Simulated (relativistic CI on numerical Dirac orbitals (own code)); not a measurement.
**Electric-dipole transitions in Mc LXI**

Computed by Dirac-Coulomb-Breit CI, orbitals from a KLI potential per configuration, model QED (radiative potential, 1s self-energy scaled to tabulated hydrogen-like ionisation energies up to Z = 110 and extrapolated), unscaled Slater integrals (own radial code, finite nucleus).

Configuration list (outside the closed core [Ar] 3d10): 4s2.4p6.4d10.4f9, 4s2.4p6.4d9.4f10, 4s2.4p6.4d8.4f11, 4s2.4p6.4d10.4f8.5s, 4s2.4p5.4d10.4f10, 4s2.4p6.4d10.4f7.5s2, 4s2.4p6.4d10.4f8.5p, 4s2.4p6.4d9.4f8.5s2, 4s.4p6.4d10.4f10, 4p6.4d10.4f11, 4s.4p5.4d10.4f11, 4p6.4d10.4f9.5s2. Levels of other configurations are missing.

```csv
λ vac (Å),Lower,Upper,A (s⁻¹),gf,Branching (%)
21.942,4s2.4p6.4d10.4f9 6H°_13/2 [7],4s2.4p6.4d9.4f10 6G_11/2 [382],5.28e+12,4.58e+00,62.9
21.955,4s2.4p6.4d10.4f9 4I°_15/2 [1],4s2.4p6.4d9.4f10 4H_13/2 [247],9.42e+12,9.53e+00,96.5
21.957,4s2.4p6.4d10.4f9 4G°_11/2 [3],4s2.4p6.4d9.4f10 4F_9/2 [273],4.95e+12,3.57e+00,81.5
21.965,4s2.4p6.4d10.4f9 6H°_15/2 [8],4s2.4p6.4d9.4f10 2I_13/2 [384],4.81e+12,4.87e+00,64.3
22.013,4s2.4p6.4d10.4f9 6H°_15/2 [8],4s2.4p6.4d9.4f10 2I_13/2 [377],1.82e+12,1.85e+00,26.0
22.035,4s2.4p6.4d10.4f9 4K°_17/2 [12],4s2.4p6.4d9.4f10 2K_15/2 [399],2.84e+12,3.31e+00,46.8
22.050,4s2.4p6.4d10.4f9 2D°_5/2 [5],4s2.4p6.4d9.4f10 2D_5/2 [297],3.40e+12,1.49e+00,40.9
22.101,4s2.4p6.4d10.4f9 6F°_11/2 [9],4s2.4p6.4d9.4f10 4F_9/2 [381],7.29e+12,5.34e+00,90.8
22.132,4s2.4p6.4d10.4f9 4K°_17/2 [12],4s2.4p6.4d9.4f10 2K_15/2 [386],3.71e+12,4.35e+00,53.3
22.204,4s2.4p6.4d10.4f9 2F°_7/2 [6],4s2.4p6.4d9.4f10 2D_5/2 [297],4.76e+12,2.11e+00,57.4
22.228,4s2.4p6.4d10.4f9 4F°_9/2 [2],4s2.4p6.4d9.4f10 4D_7/2 [243],6.58e+12,3.90e+00,88.7
22.237,4s2.4p6.4d10.4f9 4L°_19/2 [14],4s2.4p6.4d9.4f10 2L_17/2 [380],3.88e+12,5.17e+00,58.2
22.321,4s2.4p6.4d10.4f9 4M°_21/2 [13],4s2.4p6.4d9.4f10 4L_19/2 [372],4.51e+12,6.74e+00,65.9
22.336,4s2.4p6.4d10.4f9 4L°_19/2 [14],4s2.4p6.4d9.4f10 4L_19/2 [372],1.99e+12,2.97e+00,29.0
22.433,4s2.4p6.4d10.4f9 2F°_7/2 [6],4s2.4p6.4d9.4f10 2F_7/2 [282],4.26e+12,2.57e+00,69.8
22.449,4s2.4p6.4d10.4f9 2D°_5/2 [5],4s2.4p6.4d9.4f10 2D_5/2 [262],3.04e+12,1.38e+00,67.9
22.564,4s2.4p6.4d10.4f9 4I°_15/2 [1],4s2.4p6.4d9.4f10 4I_15/2 [224],6.44e+12,7.87e+00,99.7
22.609,4s2.4p6.4d10.4f9 4G°_11/2 [3],4s2.4p6.4d9.4f10 4G_11/2 [232],4.82e+12,4.43e+00,84.4
22.716,4s2.4p6.4d10.4f9 2P°_3/2 [4],4s2.4p6.4d9.4f10 2D_3/2 [230],4.39e+12,1.36e+00,87.5
22.751,4s2.4p6.4d10.4f9 4F°_9/2 [2],4s2.4p6.4d9.4f10 4F_9/2 [225],3.66e+12,2.84e+00,92.1
22.843,4s2.4p6.4d10.4f9 2P°_3/2 [4],4s2.4p6.4d9.4f10 2D_5/2 [228],4.33e+12,2.03e+00,98.6
22.890,4s2.4p6.4d10.4f9 6F°_11/2 [9],4s2.4p6.4d9.4f10 6F_11/2 [329],3.69e+12,3.48e+00,86.8
22.939,4s2.4p6.4d10.4f9 4M°_21/2 [13],4s2.4p6.4d9.4f10 4M_21/2 [333],4.71e+12,8.17e+00,97.8
22.940,4s2.4p6.4d10.4f9 6H°_13/2 [7],4s2.4p6.4d9.4f10 4H_13/2 [311],3.29e+12,3.63e+00,79.9
23.044,4s2.4p6.4d10.4f9 6H°_15/2 [8],4s2.4p6.4d9.4f10 4I_15/2 [306],2.57e+12,3.28e+00,78.6
23.066,4s2.4p6.4d10.4f9 4G°_11/2 [3],4s2.4p6.4d9.4f10 4H_13/2 [223],1.29e+12,1.44e+00,96.0
23.210,4s2.4p6.4d10.4f9 4L°_19/2 [14],4s2.4p6.4d9.4f10 4L_19/2 [315],2.37e+12,3.83e+00,74.4
23.231,4s2.4p6.4d10.4f9 4K°_17/2 [12],4s2.4p6.4d9.4f10 4K_17/2 [308],2.46e+12,3.58e+00,75.6
23.263,4s2.4p6.4d10.4f9 4F°_9/2 [2],4s2.4p6.4d9.4f10 4G_11/2 [219],1.10e+12,1.07e+00,60.1
23.926,4s2.4p6.4d10.4f9 4I°_15/2 [1],4s2.4p6.4d9.4f10 4K_17/2 [204],1.31e+12,2.03e+00,96.8
```

Terms are leading LS components. Brackets give the number of a level in order of energy, since labels repeat. The list gives strong lines, with weight on those to low levels, without lines whose two gauges differ by over a factor of 2.5, among the lowest 400 of 9660 levels, so that lines to higher ones, which can be the strongest, are missing. Levels whose partners in the same complex of configurations lie outside the list can be far off, and so can their lines. Rates are taken at the computed energies, electric ones in the length gauge.

At this charge energies of transitions that change n are usually good to better than 1 %, and those within a shell (Δn = 0) to a few per cent.

LS names give the leading component of a level, which can be under half, so a name can repeat, a term be missing and a line seem to break the LS rules.

Time and hardware: the run behind this took 9.2 s of wall time on one thread (processor not recorded).
